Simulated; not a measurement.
`F[SiH]([GaH2])[SeH]` + `CB(C)CO` → `C[B]([GaH2])CO` + `C[SiH](F)[SeH]`  (redistribution)

Calculated with an electronic-structure code (gas phase, PBE0-D4/def2-TZVP geometries, no zero-point term in ΔE). CCSD(T)/CBS adds triple-zeta CCSD(T) − MP2 to the extrapolated MP2 energy (def2 sets, frozen cores). DFT in def2-TZVPP. For Ga, Se outer-core shells are correlated without core-valence functions, which leaves a few kJ/mol of doubt a bond. Scalar relativity is left out up to krypton. One conformer a species, not always the lowest. Close contacts that the SMILES don't draw, and that count in the energies: O···Ga 2.33 Å in `C[B]([GaH2])CO`.

(1) Is it downhill or uphill in electronic energy at CCSD(T)/CBS, and by how much? (An estimate is asked.)

(2) What do these levels give: PBE0-D4, ωB97X-V, PBE0, HF/def2-TZVPP, SCS-MP2/def2-TZVPP, MP2/def2-QZVPP? (Best estimate.)

Largest T1 diagnostic among the species: 0.013.

## Answers

(1) Computed: Uphill: ΔE = +4.3 kJ/mol.

(2) Computed: PBE0-D4 14.5, ωB97X-V 6.6, PBE0 15.4, HF/def2-TZVPP 9.8, SCS-MP2/def2-TZVPP 1.8, MP2/def2-QZVPP 1.9 kJ/mol.

In def2-TZVPP, CCSD(T) changes the Hartree–Fock value by −6.9 kJ/mol (the triples alone add −0.5 kJ/mol) and MP2 changes it by −9.1 kJ/mol. From PBE to PBE0 (25 % exact exchange), in def2-TZVPP and without D4, ΔE moves by −3.8 kJ/mol.

Wall-clock times of runs on species here: CCSD(T)/def2-TZVPP single point (4 runs), 4.5 s to 6.5 min each. They ran on 2 to 4 threads of various AMD EPYC and Arm Neoverse processors, plus one NVIDIA H100 GPU for one of the runs. Shared hosts and GPUs; development build.
